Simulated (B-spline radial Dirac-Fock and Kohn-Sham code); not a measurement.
## Ionisation of each subshell: Db³¹⁺

System: Db³¹⁺, 1s2 2s2 2p6 3s2 3p6 3d10 4s2 4p6 4d10 4f14 5s2 5p6 5d6 (predicted ground configuration); nuclear rms radius 5.9599 fm (A = 268).

The computed values come from a radial atomic solver: relaxed Dirac-Fock hole states (ΔSCF) with Breit and QED corrections and a finite nucleus. The model has no electron correlation. Energies are counted from the vacuum level.

All terms are in eV, carry their sign (relaxation lowers the binding energy) and add up to the binding energy; ⟨r⟩ is the mean radius of the orbital in the initial state.

| subshell | −ε (Koopmans) | relaxation | Breit | self-energy | vacuum polarisation | binding energy | ⟨r⟩ (bohr) |
| --- | --- | --- | --- | --- | --- | --- | --- |
| K (1s) | 162960.3 | -104.22 | -772.17 | -600.32 | 186.03 | 161669.6 | 0.011 |
| L1 (2s) | 33065.7 | -55.95 | -103.91 | -108.62 | 33.41 | 32830.6 | 0.045 |
| L2 (2p1/2) | 32059.2 | -63.06 | -172.49 | -18.21 | 6.48 | 31811.9 | 0.036 |
| L3 (2p3/2) | 24481.7 | -53.51 | -80.83 | -10.04 | -0.90 | 24336.4 | 0.048 |
| M1 (3s) | 9461.1 | -26.77 | -22.16 | -25.46 | 8.01 | 9394.7 | 0.119 |
| M2 (3p1/2) | 8995.5 | -28.74 | -36.74 | -4.99 | 1.74 | 8926.8 | 0.111 |
| M3 (3p3/2) | 7173.0 | -23.82 | -16.29 | -2.86 | -0.29 | 7129.8 | 0.133 |
| M4 (3d3/2) | 6461.2 | -27.91 | -15.48 | 1.38 | -0.33 | 6418.9 | 0.114 |
| M5 (3d5/2) | 6127.9 | -26.39 | -10.43 | 0.58 | -0.30 | 6091.3 | 0.120 |
| N1 (4s) | 3285.5 | -8.32 | -5.89 | -7.19 | 2.28 | 3266.4 | 0.256 |
| N2 (4p1/2) | 3064.8 | -8.65 | -9.69 | -1.29 | 0.49 | 3045.6 | 0.252 |
| N3 (4p3/2) | 2548.1 | -6.54 | -3.83 | -0.72 | -0.10 | 2536.9 | 0.290 |
| N4 (4d3/2) | 2204.4 | -7.15 | -3.27 | 0.43 | -0.11 | 2194.3 | 0.283 |
| N5 (4d5/2) | 2114.5 | -6.57 | -1.96 | 0.22 | -0.10 | 2106.1 | 0.294 |
| N6 (4f5/2) | 1664.9 | -7.75 | -0.80 | 0.43 | -0.08 | 1656.7 | 0.273 |
| N7 (4f7/2) | 1639.3 | -7.43 | -0.19 | 0.33 | -0.08 | 1632.0 | 0.278 |
| O1 (5s) | 1424.0 | -1.35 | -1.85 | -2.21 | 0.70 | 1419.3 | 0.499 |
| O2 (5p1/2) | 1322.0 | -1.37 | -2.88 | -0.37 | 0.15 | 1317.5 | 0.506 |
| O3 (5p3/2) | 1163.8 | -0.97 | -1.13 | -0.21 | -0.04 | 1161.5 | 0.568 |
| O4,5 (5d) | 997.1 | -0.85 | -0.66 | 0.10 | -0.03 | 995.7 | 0.605 |

For the deepest level, K (1s), the Breit terms make up -0.478 % of the binding energy, QED -0.256 % and orbital relaxation -0.064 %.

Spin-orbit splittings: 2p 7475.5 eV, 3p 1797.0 eV, 3d 327.5 eV, 4p 508.8 eV, 4d 88.15 eV, 4f 24.77 eV, 5p 156.0 eV.

Going to the tabulated ground configuration of the next ion removes an electron from O4,5 (5d), computed at 995.7 eV. NIST lists 985 ± 4 eV as the ionisation energy of this species (theoretical), -10.66 eV from the computed value. Where a p, d or f shell is open in either ion the computed value averages over both j values and all terms, while the table refers to the lowest levels; that difference holds spin-orbit splitting (largest in heavy or highly charged ions), term energies where several electrons share open shells, and correlation, and it can reach 10 % or more.
